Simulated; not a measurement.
Q: The francium ion Fr10+ is in [Xe] 4f14 5d9. Method: scalar-relativistic Kohn-Sham, BLYP, spin-polarised, spherical densities, finite nucleus; Fermi nuclear charge, rms radius of each element as measured or else 0.836 A^(1/3) + 0.57 fm; computed with a radial shooting solver on a logarithmic mesh with Libxc functionals. Open shells are filled with parallel spins first. One electron is removed from 5s, 4f, 5p, 5d in turn, with full relaxation. Which removal costs least, and what does each cost?

A: 5d 203.02 eV; 5p 293.37 eV; 5s 373.85 eV; 4f 407.86 eV. The 5d electron leaves first.

Timing: 5 timed runs behind this took 0.28 to 0.35 s of wall time each (median 0.33 s), on one thread (processor not recorded).
